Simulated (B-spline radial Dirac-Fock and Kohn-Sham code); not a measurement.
Dipole and non-dipole photoemission parameters of Db⁴⁺ 5f7/2

System: Db⁴⁺ in the configuration [Rn] 5f14 6d1 (predicted ground configuration); threshold 71.53 eV (orbital energy of the model). Calculated with a radial finite-basis atomic code, using Dirac-Hartree-Slater photoionisation with a Latter tail; cross sections with all multipoles, angular parameters from the dipole term and its interference with E2.

Input of the calculation (task.json; shells as n, l, electrons):

```json
{"items": [{
  "Z": 105,
  "q": 4,
  "cfg": [[1, 0, 2], [2, 0, 2], [2, 1, 6], [3, 0, 2], [3, 1, 6], [3, 2, 10], [4, 0, 2], [4, 1, 6], [4, 2, 10], [4, 3, 14], [5, 0, 2], [5, 1, 6], [5, 2, 10], [5, 3, 14], [6, 0, 2], [6, 1, 6], [6, 2, 1]],
  "A": 268,
  "rrms": 5.9599,
  "do": "xps",
  "hv": [80, 120.0, 128.0, 150, 156.0, 171.0, 184.0, 300, 339.0, 484.0, 600, 647.0, 762.0, 782.0, 797.0, 879.0, 1000.0, 1030.0, 1340.0, 1486.9, 2880.0, 2960.0, 2984.4, 3750.0, 3880.0, 4000, 5140.0, 5340.0, 5414.7, 8890.0]
}]}
```

Launch: `python xray2_run.py task.json out`

For linearly polarised light dσ/dΩ = σ/(4π) [1 + β P₂(cos θ) + (δ + γ cos²θ) sin θ cos φ], with θ from the polarisation vector and φ the angle between the beam and the projection of the electron momentum on the plane normal to the polarisation.

```
hν (eV)  σ (kb)       β       γ       δ
     80    8900   0.781   0.001   0.002
    120   14400   0.334  -0.010   0.003
    128   13100   0.364  -0.012   0.003
    150    8290   0.502  -0.022   0.000
    156    7070   0.550  -0.026  -0.001
    171    4490   0.689  -0.042  -0.003
    184    2880   0.830  -0.064  -0.005
    300    70.9  -0.704  -0.737   0.241
    339     132  -0.856  -0.127   0.129
    484     302   0.101   0.082   0.020
    600     307   0.406   0.053   0.003
    647     295   0.491   0.038   0.000
    762     256   0.648   0.004  -0.001
    782     249   0.671  -0.001  -0.001
    797     243   0.686  -0.004  -0.001
    879     214   0.762  -0.021   0.001
   1000     176   0.849  -0.036   0.006
   1030     168   0.867  -0.038   0.007
   1340     102   0.997  -0.033   0.021
 1486.9    82.0   1.036  -0.017   0.028
   2880    15.2   1.132   0.287   0.083
   2960    14.1   1.131   0.307   0.086
 2984.4    13.7   1.131   0.313   0.087
   3750       ?       ?       ?       ?
   3880    6.28   1.109   0.528   0.119
   4000    5.71   1.104   0.556   0.123
   5140    2.55   1.061   0.800   0.161
   5340    2.25   1.053   0.840   0.168
 5414.7    2.15   1.050   0.854   0.171
   8890   0.375   0.921   1.402   0.286
```

Q: Give the values at 3750 eV.

A: σ = 6.97 kb, β = 1.113, γ = 0.498, δ = 0.114.
